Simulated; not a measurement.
Computed with an electronic-structure code on PBE0-D4/def2-TZVP structures; ΔE is electronic, products minus reactants. CBS: MP2 limit from def2 TZ/QZ plus the TZ coupled-cluster correction, frozen cores. Functionals use def2-TZVPP. B3LYP here is the variant with VWN-RPA as its local correlation; programs differ in this. Each species was taken in one conformer, which may not be the lowest.

Consider the ligand exchange at a B–C bond: `BC(Cl)BO` + `CCO` → `CCOBO` + `BCCl`.

| level | ΔE (kcal/mol) | difference from CCSD(T)/CBS |
| --- | --- | --- |
| r2SCAN-D4 | -25.8 | 0.1 |
| PBE0-D4 | -25.0 | 0.9 |
| B3LYP-D4 | -27.0 | -1.1 |
| ωB97X-V | -26.4 | -0.5 |
| B2PLYP | -27.6 | -1.7 |
| PBE | -24.5 | 1.4 |
| r2SCAN | -25.9 | 0.0 |
| PBE0 | -25.5 | 0.4 |
| B3LYP | -28.0 | -2.1 |
| SCS-MP2/def2-TZVPP | -27.4 | -1.5 |
| CCSD/def2-TZVPP | -27.2 | -1.3 |
| CCSD(T)/def2-TZVPP | -26.4 | -0.5 |
| HF/def2-QZVPP | -32.1 | -6.2 |
| MP2/def2-QZVPP | -26.0 | -0.1 |
| SCS-MP2/def2-QZVPP | -27.2 | -1.3 |
| CCSD/CBS(def2) | -26.7 | -0.8 |
| CCSD(T)/CBS | -25.9 | 0 |

Largest T1 diagnostic among the species: 0.013.

In def2-TZVPP, CCSD(T) changes the Hartree–Fock value by +5.6 kcal/mol (the triples alone add +0.9 kcal/mol) and MP2 changes it by +5.8 kcal/mol. The D4 term adds +1.0 kcal/mol with B3LYP and +0.5 kcal/mol with PBE0; it sums over pairs of atoms, weighted by their polarisabilities, and B3LYP, whose exchange is more repulsive, gets the larger term.

CCSD(T)/CBS has its own doubt, a few kJ/mol and more with outer-core shells, so smaller differences from it don't rank the levels.

Wall-clock times of runs on species here (7 to 12 atoms): PBE0-D4/def2-TZVPP single point (4 runs), 1.8 to 2.4 s each on 2 to 4 threads; r2SCAN-D4/def2-TZVPP single point (4 runs), 2.8 to 4 s each on 2 to 4 threads; PBE0-D4/def2-TZVP relaxation (4 runs), 13 to 28 s each on 2 to 4 threads; PBE0-D4/def2-TZVP vibrational analysis (2 runs), 53 to 63 s each on 2 threads. They ran on Arm Neoverse V1 or Intel Xeon Platinum 8488C (where recorded). Some hosts were shared with other jobs. The program was a development build.
